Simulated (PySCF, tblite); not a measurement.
Isomers of C5H14O2Si, one GFN2-xTB conformer each. Single-point energies are computed at PBE0/pcSseg-1 (PySCF, gas phase, no added dispersion term), electronic only.

Question: Rank them by PBE0/pcSseg-1 energy, lowest first (kJ/mol).
A. `[CH3:1][CH2:2][Si:3]([CH3:4])([O:5][CH3:6])[O:7][CH3:8]` with C1–C2–Si3–C4 -178°, C2–Si3–O5–C6 -171°, C2–Si3–O7–C8 -63°
B. `[CH3:1][CH2:2][CH2:3][Si:4]([OH:5])([OH:6])[CH2:7][CH3:8]` with C1–C2–C3–Si4 -178°, C2–C3–Si4–O5 67°, C3–Si4–O5–H -147°, C3–Si4–O6–H -63°, C3–Si4–C7–C8 -61°
C. `[CH3:1][CH2:2][O:3][SiH2:4][O:5][CH:6]([CH3:7])[CH3:8]` with C1–C2–O3–Si4 -168°, C2–O3–Si4–O5 52°, O3–Si4–O5–C6 -179°, Si4–O5–C6–C7 177°

Answer: B (0.0), A (86.8), C (133.6).

As drawn, the lowest has an O–H bond and an Si–C bond, which the highest lacks. GFN2-xTB itself gives, in the same order: 68.0, 114.6, 0.0. GFN2-xTB puts CCO[SiH2]OC(C)C lowest instead; measured from each level's own lowest isomer, the values differ by up to 133.6 kJ/mol (CCO[SiH2]OC(C)C: 0.0 against 133.6).

Q: Which frontier levels, dipoles and rotational constants go with these structures?

A: 
```json
{"SMILES": "CCC[Si](O)(O)CC", "HOMO (eV, PBE0/pcSseg-1)": "-7.41", "LUMO (eV)": "0.93", "dipole (D)": "1.61", "A, B, C (MHz)": "2261, 955.0, 825.7"}
{"SMILES": "CC[Si](C)(OC)OC", "HOMO (eV, PBE0/pcSseg-1)": "-7.44", "LUMO (eV)": "1.13", "dipole (D)": "1.50", "A, B, C (MHz)": "1577, 1417, 1144"}
{"SMILES": "CCO[SiH2]OC(C)C", "HOMO (eV, PBE0/pcSseg-1)": "-7.90", "LUMO (eV)": "1.04", "dipole (D)": "1.61", "A, B, C (MHz)": "3426, 754.2, 661.5"}
```

Q: What happens when harmonic zero-point energies from GFN2-xTB frequencies are added?

A: 
| SMILES | ZPE (kJ/mol) | electronic (kJ/mol) | with ZPE (kJ/mol) |
| --- | --- | --- | --- |
| CCC[Si](O)(O)CC | 489.0 | 0.0 | 0.0 |
| CC[Si](C)(OC)OC | 485.9 | 86.8 | 83.7 |
| CCO[SiH2]OC(C)C | 480.6 | 133.6 | 125.2 |

The zero-point energies span 8.4 kJ/mol. The order is unchanged.

Wall time of the runs with 22 atoms in the input: PBE0/pcSseg-1 NMR shielding in PySCF (3 runs), 29 to 84 s each. They ran on one thread of various Arm Neoverse and Intel Xeon processors. Each time covers all that its run computed. The hosts were shared with other jobs, which can slow a run.
